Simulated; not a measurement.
CH5AlOSiTe can be A, `[TeH]C1[O][AlH][SiH2]1`, or B, `O=C[Te][SiH2][AlH2]`.

Computed with an electronic-structure code on PBE0-D4/def2-TZVP structures; ΔE is electronic, products minus reactants. CCSD(T)/CBS is the MP2 limit (def2-TZVPP, def2-QZVPP) plus CCSD(T) − MP2 in def2-TZVPP, frozen cores. DFT in def2-TZVPP. B3LYP here is the variant with VWN-RPA as its local correlation; programs differ in this. Elements past krypton have def2 core potentials. For Te outer-core shells are correlated without core-valence functions, which leaves a few kJ/mol of doubt a bond. Each species was taken in one conformer, which may not be the lowest. Close contacts that the SMILES don't draw, and that count in the energies: Al···Te 2.86 Å in `O=C[Te][SiH2][AlH2]`.

A:

```xyz
10

Te   -2.5613   -0.0507   -0.3500
C    -0.6042   -0.6573    0.3513
O    -0.2237   -0.0171    1.5618
Al    1.2424    0.8344    1.2053
Si    0.8218   -0.2697   -0.8946
H    -1.9766    1.2312   -1.2294
H    -0.7370   -1.7301    0.5234
H     2.0308    1.7266    2.2430
H     1.5961   -1.4884   -1.2658
H     0.4116    0.4211   -2.1449
```

B:

```xyz
10

O    -1.711    1.000    2.497
C    -1.281    0.552    1.492
Te    0.458   -0.773    1.436
Si    0.146   -1.249   -1.115
Al    1.323    0.820   -0.780
H    -1.699    0.754    0.487
H     0.795   -2.579   -1.254
H    -1.328   -1.422   -1.250
H     0.394    2.102   -0.681
H     2.903    0.795   -0.832
```

(1) Which isomer does CCSD(T)/CBS put lower? Give the gap. (Estimate.)

(2) Give E(B) − E(A) in kJ/mol with r2SCAN-D4, MP2/def2-TZVPP, B3LYP, CCSD(T)/def2-TZVPP, B3LYP-D4, PBE0-D4, ωB97M-V. (Best estimate.)

Largest T1 diagnostic: 0.016.

Answers

(1) The calculation gave: A, by 26.5 kJ/mol.

(2) Computed: r2SCAN-D4 8.4, MP2/def2-TZVPP 30.7, B3LYP 14.8, CCSD(T)/def2-TZVPP 26.8, B3LYP-D4 15.6, PBE0-D4 15.4, ωB97M-V 29.5. None reverses the order clearly.

In def2-TZVPP, CCSD(T) changes the Hartree–Fock value by +4.0 kJ/mol (the triples alone add −5.7 kJ/mol) and MP2 changes it by +7.9 kJ/mol. From PBE to PBE0 (25 % exact exchange), in def2-TZVPP and without D4, E(B) − E(A) moves by +15.1 kJ/mol.

Wall times of runs on species here (10 atoms): PBE0-D4/def2-TZVPP single point (2 runs), 4.4 to 4.9 s each; B3LYP-D4/def2-TZVPP single point (2 runs), 7 to 8 s each; B97M-V/def2-TZVPP single point, 14 s; MP2/def2-QZVPP single point (2 runs), 28 to 29 s each; PBE0-D4/def2-TZVP relaxation (2 runs), 63 to 71 s each; CCSD(T)/def2-TZVPP single point (2 runs), 4.6 to 5 min each. They ran on 4 threads of Arm Neoverse V1. The hosts were shared, so the times are rough. The program was a development build.
